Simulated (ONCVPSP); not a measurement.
## Scattering properties, ONCV potential for aluminium

Al (Z = 13), optimised norm-conserving Vanderbilt (ONCV), made with ONCVPSP 4.0.1 (Wu-Cohen, scalar-relativistic). Core [Ne], reference 3s2 3p1. Waves: 3s: rc 1.80 bohr, ncon 3, nbas 8, qcut 4.6 1/bohr, 2 projectors, debl 2.6 Ha; 3p: rc 2.60 bohr, ncon 3, nbas 7, qcut 3.4 1/bohr, 2 projectors, debl 3.1 Ha; d scattering state at 0.12 Ha: rc 2.45 bohr, ncon 4, nbas 8, qcut 4.2 1/bohr, 2 projectors, debl 1 Ha. Local part: polynomial inside 1.25 bohr (lpopt 5, dvloc0 2 Ha). Core correction: polynomial model core, fcfact 0.45.

The phase is arctan(r·R′/R) of the radial function R(r), unwrapped; energies in Ha, scanned from -2 to 5 Ha. A pole is an energy at which the radial function vanishes at the test radius. The pseudo phase is shifted by a multiple of π to meet the all-electron one at the reference energy, and phase errors are pseudo minus all-electron; the curves can meet again beyond the range given. Levels narrower than the energy grid can be missing from the lists of poles.

```json
{"channel": "s", "radius (bohr)": "1.83", "reference energy (Ha)": "-0.28", "poles, all-electron": "2.18", "poles, pseudo": "2.18", "unbroken range about the reference energy with phases within 0.05 rad": "below 4.0", "phase error 1 Ha above the reference energy (rad)": "-0.001"}
{"channel": "p", "radius (bohr)": "2.65", "reference energy (Ha)": "-0.10", "poles, all-electron": "0.71, 3.96", "poles, pseudo": "0.70, 3.90", "unbroken range about the reference energy with phases within 0.05 rad": "below 1.7", "phase error 1 Ha above the reference energy (rad)": "-0.005"}
{"channel": "d", "radius (bohr)": "2.49", "reference energy (Ha)": "0.12", "poles, all-electron": "1.26, 4.31", "poles, pseudo": "1.26, 4.41", "unbroken range about the reference energy with phases within 0.05 rad": "the whole range", "phase error 1 Ha above the reference energy (rad)": "+0.000"}
```

Phases in the d channel:

```tsv
E (Ha)	all-electron	pseudo
-1.98	1.326	1.326
-1.80	1.312	1.312
-1.62	1.295	1.295
-1.44	1.275	1.275
-1.26	1.251	1.251
-1.08	1.221	1.221
-0.90	1.182	1.182
-0.72	1.130	1.130
-0.54	1.055	1.055
-0.36	0.941	0.941
-0.18	0.748	0.748
0.00	0.393	0.393
0.18	-0.196	-0.196
0.36	-0.769	-0.769
0.54	-1.108	-1.108
0.72	-1.296	-1.296
0.90	-1.415	-1.415
1.08	-1.500	-1.500
1.26	-1.569	-1.569
1.44	-1.633	-1.633
1.62	-1.702	-1.702
1.80	-1.788	-1.788
1.98	-1.919	-1.919
2.16	-2.177	-2.175
2.34	-2.822	-2.812
2.52	-3.763	-3.751
2.70	-4.201	-4.193
2.88	-4.384	-4.378
3.06	-4.482	-4.477
3.24	-4.544	-4.539
3.42	-4.588	-4.582
3.60	-4.621	-4.616
3.78	-4.649	-4.643
3.96	-4.673	-4.665
4.14	-4.694	-4.685
4.32	-4.714	-4.704
4.50	-4.734	-4.721
4.68	-4.754	-4.738
4.86	-4.775	-4.755
```

Run time: the ONCVPSP run behind this took 3.5 s of wall time on one thread (processor not recorded).
